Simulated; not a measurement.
Gas-phase electronic energies from the program, PBE0-D4/def2-TZVP geometries. CCSD(T)/CBS is the MP2 limit (def2-TZVPP, def2-QZVPP) plus CCSD(T) − MP2 in def2-TZVPP, frozen cores. This one scheme is used for every species. DFT in def2-TZVPP. Elements past krypton have def2 core potentials. For Sb outer-core shells are correlated without core-valence functions, which leaves a few kJ/mol of doubt a bond. One conformer a species, not always the lowest.

Reaction (formal exchange of groups at the Sb–Si bond): `C[SiH](O)[SbH2]` + `CCC` → `C[CH](C)[SbH2]` + `C[SiH2]O`

Task: Is it downhill or uphill in electronic energy at CCSD(T)/CBS, and by how much? (Estimate.)

Result: the program gave: Uphill: ΔE = +13.6 kcal/mol.

Task: What do these levels give: PBE0-D4, r2SCAN, PBE0, HF/def2-QZVPP, MP2/def2-QZVPP, MP2/CBS(def2)? (Best estimate.)

Result: the program gave: PBE0-D4 16.5, r2SCAN 15.6, PBE0 16.9, HF/def2-QZVPP 15.5, MP2/def2-QZVPP 12.7, MP2/CBS(def2) 13.1 kcal/mol.

Largest T1 diagnostic among the species: 0.013.

The D4 term adds −0.8 kcal/mol with B3LYP and −0.3 kcal/mol with PBE0; it sums over pairs of atoms, weighted by their polarisabilities, and B3LYP, whose exchange is more repulsive, gets the larger term. In def2-TZVPP, CCSD(T) changes the Hartree–Fock value by −2.8 kcal/mol (the triples alone add −0.5 kcal/mol) and MP2 changes it by −3.4 kcal/mol.

B3LYP here is the variant with VWN-RPA as its local correlation; programs differ in this.

Wall-clock times of runs on species here (9 to 13 atoms): PBE0-D4/def2-TZVPP single point (4 runs), 1.9 to 3.5 s each; PBE0-D4/def2-TZVP relaxation (4 runs), 11 to 49 s each; MP2/def2-QZVPP single point (3 runs), 17 to 24 s each; PBE0-D4/def2-TZVP vibrational analysis (3 runs), 1.7 to 2.1 min each. They ran on 2 to 4 threads of Arm Neoverse V1 (where recorded). Some hosts were shared, and the program was a development build.
